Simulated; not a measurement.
`C[Si](C)(C)C#Cc1ccc(-c2ccc(-c3ccc(C#C[Si](C)(C)C)o3)o2)o1` with charge +1. Charge 1, multiplicity 2. Geometry PBE-D4/def2-SVP, that of the neutral singlet; atoms count from 1.

```xyz
51

C     8.1747   -3.2609    0.3468
Si    7.3781   -4.2258    1.7633
C     7.4498   -6.0851    1.4277
C     8.2256   -3.8221    3.4044
C     5.6041   -3.7158    1.8751
C     4.4180   -3.3689    1.9452
C     3.0679   -2.9875    2.0394
C     2.0262   -3.4023    2.8658
C     0.8793   -2.6535    2.4939
C     1.2833   -1.8184    1.4568
C     0.5933   -0.8391    0.6713
C     1.0000   -0.0059   -0.3641
C    -0.1427    0.7486   -0.7435
C    -1.1797    0.3314    0.0826
C    -2.5560    0.7160    0.1820
C    -3.5963    0.3000    1.0072
C    -4.7323    1.0583    0.6214
C    -4.3287    1.8955   -0.4161
C    -5.0103    2.8561   -1.1840
C    -5.6241    3.6986   -1.8516
Si   -6.5307    4.9601   -2.8549
C    -5.3528    5.6023   -4.1861
C    -7.0736    6.3649   -1.7119
C    -8.0385    4.1327   -3.6399
O    -2.9904    1.6787   -0.6797
O    -0.7334   -0.6351    0.9446
O     2.6028   -2.0142    1.1769
H     9.2447   -3.5368    0.2437
H     7.6683   -3.4766   -0.6156
H     8.1158   -2.1686    0.5275
H     6.9424   -6.3368    0.4746
H     6.9547   -6.6549    2.2399
H     8.5034   -6.4277    1.3600
H     9.2948   -4.1184    3.3734
H     8.1742   -2.7361    3.6215
H     7.7434   -4.3623    4.2441
H     2.1050   -4.1648    3.6475
H    -0.1272   -2.7047    2.9206
H     2.0092    0.0395   -0.7852
H    -0.2192    1.5110   -1.5251
H    -3.5280   -0.4615    1.7904
H    -5.7425    1.0139    1.0411
H    -5.8573    6.3654   -4.8145
H    -5.0139    4.7796   -4.8476
H    -4.4553    6.0681   -3.7316
H    -7.6249    7.1405   -2.2834
H    -7.7409    5.9895   -0.9099
H    -6.1984    6.8467   -1.2312
H    -8.6107    4.8640   -4.2479
H    -8.7175    3.7253   -2.8637
H    -7.7338    3.2967   -4.3012
```

Single mean-field runs in def2-TZVP are fitted with def2-universal-jkfit.

(1) Estimate the Mulliken populations of the heavy atoms from the PBE0/def2-TZVP orbitals of the program.

(2) Where does the spin sit?

(3) And the Mayer bond orders between heavy atoms (over 0.3)?

## Answers

(1) 
```
atom  charge (e)  spin (α − β)
  C1       -0.47          0.00
 Si2        0.31         -0.01
  C3       -0.47          0.01
  C4       -0.47          0.01
  C5        0.14          0.17
  C6       -0.03         -0.09
  C7        0.00          0.19
  C8       -0.16         -0.03
  C9       -0.20          0.12
 C10        0.22          0.01
 C11        0.25          0.12
 C12       -0.18          0.05
 C13       -0.18          0.05
 C14        0.25          0.12
 C15        0.22          0.01
 C16       -0.20          0.12
 C17       -0.16         -0.03
 C18        0.00          0.19
 C19       -0.03         -0.09
 C20        0.14          0.17
Si21        0.31         -0.01
 C22       -0.47          0.00
 C23       -0.47          0.01
 C24       -0.47          0.01
 O25       -0.19         -0.02
 O26       -0.21         -0.03
 O27       -0.19         -0.02
```
Mulliken values depend strongly on the basis.

(2) Summed by element: C 1.09, Si -0.01, O -0.06, H -0.02, of 1 unpaired in all. Largest on single atoms: C18 0.19, C7 0.19, C20 0.17.

(3) C1–Si2 1.02 (1.89 Å); Si2–C3 1.02 (1.89 Å); Si2–C4 1.02 (1.89 Å); Si2–C5 0.91 (1.85 Å); C5–C6 2.49 (1.24 Å); C6–C7 1.34 (1.41 Å); C7–C8 1.43 (1.39 Å); C7–O27 1.08 (1.38 Å); C8–C9 1.37 (1.42 Å); C9–C10 1.38 (1.39 Å); C10–C11 1.15 (1.43 Å); C10–O27 1.13 (1.36 Å); C11–C12 1.36 (1.39 Å); C11–O26 1.10 (1.37 Å); C12–C13 1.37 (1.42 Å); C13–C14 1.36 (1.39 Å); C14–C15 1.15 (1.43 Å); C14–O26 1.10 (1.37 Å); C15–C16 1.38 (1.39 Å); C15–O25 1.13 (1.36 Å); C16–C17 1.37 (1.42 Å); C17–C18 1.43 (1.39 Å); C18–C19 1.34 (1.41 Å); C18–O25 1.08 (1.38 Å); C19–C20 2.49 (1.24 Å); C20–Si21 0.91 (1.85 Å); Si21–C22 1.02 (1.89 Å); Si21–C23 1.02 (1.89 Å); Si21–C24 1.02 (1.89 Å).
